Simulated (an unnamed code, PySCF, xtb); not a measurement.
Energy difference R1 + R2 → P1, each structure at its B3LYP-D3(BJ)/def2-TZVP stationary point, reached from a drawn start (curvature not checked).
R1: H2O (SMILES O), charge 0, multiplicity 1.
P1, H8O2Sn2 (SMILES [OH][SnH3].[OH][SnH3]) (charge 0, multiplicity 1):
```xyz
12

Sn    -1.7466    -0.4771     0.9569
H     -2.8395    -1.6377     1.6093
H     -1.8572    -0.4281    -0.7401
H     -1.9174     1.0196     1.7506
O      0.0562    -1.2574     1.3826
H      0.0395    -1.8807     2.1147
Sn     1.5107     0.8532    -1.6508
H      1.2101     2.3695    -2.3709
H      0.7040    -0.4191    -2.4653
H      3.1816     0.5239    -1.4759
O      0.7177     1.0445     0.1590
H      0.9410     0.2896     0.7299
```
R2, H6OSn2 (SMILES [SnH3][O][SnH3]) (charge 0, multiplicity 1):
```xyz
9

O      0.3665    -0.7558     0.0000
Sn    -1.6008    -0.8231     0.0000
H     -1.9741    -2.4890     0.0000
H     -2.1602    -0.0276    -1.4129
H     -2.1602    -0.0276     1.4129
Sn     1.6374     0.7475     0.0000
H      0.7368     2.2097     0.0000
H      2.5772     0.5830    -1.4194
H      2.5772     0.5830     1.4194
```

```tsv
level	reaction energy (meV)
GFN2-xTB	-395.1
HF/def2-TZVPPD	-20.4
HF/def2-QZVPPD	-7.0
PBE/def2-TZVPPD	-206.0
PBE-D3(BJ)/def2-TZVPPD	-268.2
PBE-D4/def2-TZVPPD	-266.1
BLYP-D3(BJ)/def2-TZVPPD	-253.1
BLYP-D4/def2-TZVPPD	-250.4
revPBE/def2-TZVPPD	-74.5
revPBE-D3(BJ)/def2-TZVPPD	-221.7
revPBE-D4/def2-TZVPPD	-238.7
r2SCAN/def2-TZVPPD	-242.1
r2SCAN-D3(BJ)/def2-TZVPPD	-262.6
r2SCAN-D4/def2-TZVPPD	-259.7
B97M-V/def2-TZVPPD	-231.6
B3LYP/def2-TZVPPD	-144.6
B3LYP-D3(BJ)/def2-TZVPPD	-249.8
B3LYP-D4/def2-TZVPPD	-240.2
PBE0/def2-TZVPPD	-184.8
PBE0-D3(BJ)/def2-TZVPPD	-241.7
PBE0-D4/def2-TZVPPD	-238.2
BHLYP/def2-TZVPPD	-159.4
BHLYP-D3(BJ)/def2-TZVPPD	-230.3
M06-2X/def2-TZVPPD	-278.9
CAM-B3LYP/def2-TZVPPD	-203.1
CAM-B3LYP-D3(BJ)/def2-TZVPPD	-256.9
CAM-B3LYP-D4/def2-TZVPPD	-258.3
wB97X-V/def2-TZVPPD	-234.1
wB97M-V/def2-TZVPPD	-250.1
B2PLYP/def2-TZVPPD	-166.1
B2PLYP-D3(BJ)/def2-TZVPPD	-212.2
B2PLYP-D4/def2-TZVPPD	-210.5
MP2/def2-SVPD	-260.0
MP2/def2-QZVPPD	-200.4
SCS-MP2/def2-SVPD	-228.7
SCS-MP2/def2-TZVPPD	-172.5
SCS-MP2/def2-QZVPPD	-166.9
CCSD/def2-SVPD	-253.0
CCSD/def2-TZVPPD	-197.1
CCSD(T)/def2-TZVPPD	-223.9
```

P less R. No zero-point or thermal terms; no spin–orbit coupling. One arrangement of each flexible species, with no search for the lowest. No counterpoise correction.

Cores are frozen in the correlated methods. In cc and def2 sets filled d and f shells under p-block atoms count as core.

Programs: unnamed code; PySCF for M06-2X and the D3/D4 terms; xtb for the GFN methods. No computed number here is a measurement. Elements past Kr take the def2 small-core potentials, without spin–orbit coupling.
